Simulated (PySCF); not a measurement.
# Chemical shifts up a ladder of levels: C11H11ClN2

System: C11H11ClN2 (measured compound), SMILES Cc1ccc(-c2cc(Cl)n(C)n2)cc1.

Atom-mapped SMILES (hydrogens are numbered by the atom that bears them): [CH3:1][c:2]1[cH:3][cH:4][c:5](-[c:6]2[cH:7][c:8]([Cl:9])[n:10]([CH3:11])[n:12]2)[cH:13][cH:14]1

GIAO shifts in ppm, gas phase, PySCF SCF with an in-house response code; 1H, 13C and 29Si against isolated TMS and 19F against isolated CFCl3 at the same level and kind of geometry; averaged over atoms that symmetry or fast rotation interchanges.

```
     atom  KT3/pcSseg-1 on GFN2-xTB  KT3/pcSseg-2 on PBE0-D3(BJ)
       C1                      24.3                         23.9
       C2                     130.7                        135.7
    C3/14                     122.4                        126.8
    C4/13                     117.4                        121.3
       C5                     123.4                        128.8
       C6                     140.6                        145.5
       C7                      97.7                         99.6
       C8                     125.0                        127.3
      C11                      38.0                         38.8
   H on 1                      2.41                         2.37
H on 3/14                      7.15                         7.09
H on 4/13                      7.77                         7.76
   H on 7                      6.47                         6.58
  H on 11                      3.90                         3.77
```

Question: What are the shifts at PBE0/pcSseg-2 on PBE0-D3(BJ)?

Answer: 
```json
{"atom": "C1", "shift / ppm": "23.6"}
{"atom": "C2", "shift / ppm": "148.0"}
{"atom": "C3/14", "shift / ppm": "138.4"}
{"atom": "C4/13", "shift / ppm": "133.6"}
{"atom": "C5", "shift / ppm": "140.0"}
{"atom": "C6", "shift / ppm": "158.0"}
{"atom": "C7", "shift / ppm": "109.2"}
{"atom": "C8", "shift / ppm": "139.5"}
{"atom": "C11", "shift / ppm": "38.9"}
{"atom": "H on 1", "shift / ppm": "2.40"}
{"atom": "H on 3/14", "shift / ppm": "7.38"}
{"atom": "H on 4/13", "shift / ppm": "8.11"}
{"atom": "H on 7", "shift / ppm": "6.76"}
{"atom": "H on 11", "shift / ppm": "3.77"}
```

Wall time of the runs with 25 atoms in the input: KT3/pcSseg-1 NMR shielding, 20 s on one thread; KT3/pcSseg-2 NMR shielding, 48 s on 2 threads; PBE0/pcSseg-2 NMR shielding, 2 min on 2 threads. They ran on Arm Neoverse V1. Each time covers all that its run computed. The hosts were shared with other jobs, which can slow a run.
